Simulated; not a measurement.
Values are calculated unless marked as measured or tabulated.
Polarisability of the rubidium ion Rb2+, [Ar] 3d10 4s2 4p5, at imaginary frequency. Code: a radial shooting solver on a logarithmic mesh with Libxc functionals. Model: non-relativistic Kohn-Sham, LB94 model potential, spin-polarised, spherical densities, point nucleus; open shells are filled with parallel spins first (spin-orbit coupling, left out, can overturn this in heavy ions); relativity is left out, which matters for an element this heavy. Response by self-consistent Sternheimer equations with the Hartree and adiabatic LDA kernel.

w (hartree)  alpha1(iw) (bohr^3)
0.00266                    6.718
0.0143                     6.717
0.0360                     6.709
0.0697                     6.681
0.118                      6.613
0.186                      6.464
0.280                      6.170
0.413                      5.638
0.605                      4.784
0.892                      3.621
1.35                       2.353
2.12                       1.286
3.59                      0.5938
6.94                      0.2301
17.5                     0.05890

Static values: alpha1 = 6.718 bohr^3 (0.9956 angstrom^3; uncoupled 10.68). C6 = 33.49, triple-dipole C9 = 164.4 atomic units. One-pole (London) frequency 4 C6 / (3 alpha1^2) = 0.989 hartree, against 1.468 for minus the highest occupied eigenvalue.

Cost: the calculation behind this took 0.66 s (wall time) on one thread (processor not recorded).
